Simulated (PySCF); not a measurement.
Structure problem from calculated spectra and properties.

Formula: C5H14Si2.

* NMR, other nuclei: isotropic shieldings of nuclei other than C and H, by class: 351 (1 Si), 417 (1 Si) ppm [GIAO PBE0/pcSseg-1]
* Rotational structure: rotational constants A, B, C: 2.146, 1.173, 1.019 GHz [GFN2-xTB]
* Dipole: 0.75 D [PBE0/pcSseg-1]
* 13C NMR: chemical shifts (computed TMS as zero) by class: 155.7 (1 C), 150.9 (1 C), -0.8 (3 C) ppm [GIAO PBE0/pcSseg-1]
* 1H NMR: chemical shifts (computed TMS as zero) by class: 6.76 (1 H), 6.54 (1 H), 4.24 (3 H), 0.15 (9 H) ppm [GIAO PBE0/pcSseg-1]

The electronic properties come from PySCF, for the isolated species, density fitting. Levels stand in brackets. Geometry: GFN2-xTB; no solvent, vibrations or thermal averaging. NMR classes are plain means over equivalent atoms (diastereotopic ones count apart unless rotation or inversion swaps them), as if these changed places fast.

Problem. What is the compound? Reason from the data.

Solution. Numbering: `[CH2:1]=[C:2]([SiH3:3])[Si:4]([CH3:5])([CH3:6])[CH3:7]`. Its formula, C5H14Si2, gives 1 degree of unsaturation: 0 rings and 1 π bond in the structure found. 5 carbons fall into 3 classes; from least to most shielded: fully substituted alkene carbon [C2] (155.7 ppm), terminal =CH2 carbon [C1] (150.9 ppm), Si-methyl carbon [C5/C6/C7] (-0.8 ppm, 3 C, up to 3.3 ppm apart in this geometry). Hydrogen classes from least to most shielded: 1 H on a terminal =CH2 carbon, C1 (6.76 ppm), 1 H on a terminal =CH2 carbon, C1 (6.54 ppm), 3 H on an SiH3 silicon, Si3 (4.24 ppm), 9 H on 3 Si-methyl carbons, C5/C6/C7 (0.15 ppm). The other shieldings belong to: 351 ppm, four-coordinate silicon [Si4]; 417 ppm, SiH3 silicon [Si3]. The optimised geometry has point group Cs and is an asymmetric top. Structure: `C=C([SiH3])[Si](C)(C)C`. Computed isomers that give other values at the same levels: `CC(C)[SiH]1C[SiH2]C1` (13C chemical shifts (computed TMS as zero) by class: 19.0 (2 C), 18.2 (1 C), -4.6 (2 C) ppm); `[SiH3][SiH2]C1CCCC1` (13C chemical shifts (computed TMS as zero) by class: 36.0 (2 C), 28.3 (2 C), 27.9 (1 C) ppm); `C=C(C)[Si](C)(C)[SiH3]` (13C chemical shifts (computed TMS as zero) by class: 155.9 (1 C), 132.7 (1 C), 27.6 (1 C), -1.5 (2 C) ppm). The assignments are read from this structure; whether some other isomer fits the data as well wasn't checked.

Conformer computed: `[CH2:1]=[C:2]([SiH3:3])[Si:4]([CH3:5])([CH3:6])[CH3:7]`: C1–C2–Si4–C5 120°.

Timing: 4 timed runs behind this (PBE0/pcSseg-1 NMR shielding; inputs of 21 atoms) needed 33 to 71 s of wall time each, on one thread of Arm Neoverse N1 (where recorded). Some hosts were shared with other jobs, which can slow a run.
